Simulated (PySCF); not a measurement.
The aim was a calculation of HO, charge -1, singlet, at a GFN2-xTB geometry (a state made from the parent by changing its charge) (in this run its highest filled SCF level lies above zero, so its values depend strongly on the basis, on diffuse functions most of all) with SCAN/def2-SV(P) (PySCF).

The PySCF input:
```python
from pyscf import gto, scf, dft

mol = gto.Mole()
mol.atom = '''
    O    -0.000000   -0.000000   -0.108754
    H     0.000000    0.000000    0.870033
'''
mol.basis = 'def2-sv(p)'
mol.charge = -1
mol.spin = 0
mol.verbose = 3
mol.build()

mf = dft.RKS(mol)
mf.xc = 'sccan'
mf.kernel()
```

The log (banner, timings and long lists left out):

```
Traceback (most recent call last):
  File "input.py", line 16, in <module>
  File "<string>", line 2, in kernel
  File "site-packages/pyscf/scf/hf.py", line 2089, in scf
  File "site-packages/pyscf/dft/rks.py", line 556, in dump_flags
  File "site-packages/pyscf/dft/rks.py", line 371, in dump_flags
  File "site-packages/pyscf/dft/rks.py", line 403, in do_nlc
  File "site-packages/pyscf/dft/libxc.py", line 364, in is_nlc
  File "site-packages/pyscf/dft/libxc.py", line 1435, in _get_xc
  File "site-packages/pyscf/dft/libxc.py", line 1426, in _get_system_xc
  File "site-packages/pyscf/dft/libxc.py", line 1279, in __init__
  File "site-packages/pyscf/dft/libxc.py", line 686, in parse_xc
  File "site-packages/pyscf/dft/libxc.py", line 637, in parse_token
KeyError: "LibXCFunctional: name 'SCCAN' not found."
```

**Question.** Diagnose this run.

**Answer.** The functional is misspelt as sccan. The run stops with an error: `KeyError: "LibXCFunctional: name 'SCCAN' not found."`. Mend: type scan.
```diff
 mf = dft.RKS(mol)
-mf.xc = 'sccan'
+mf.xc = 'scan'
 mf.kernel()
```
The mended run converges to -75.62059 Eh.
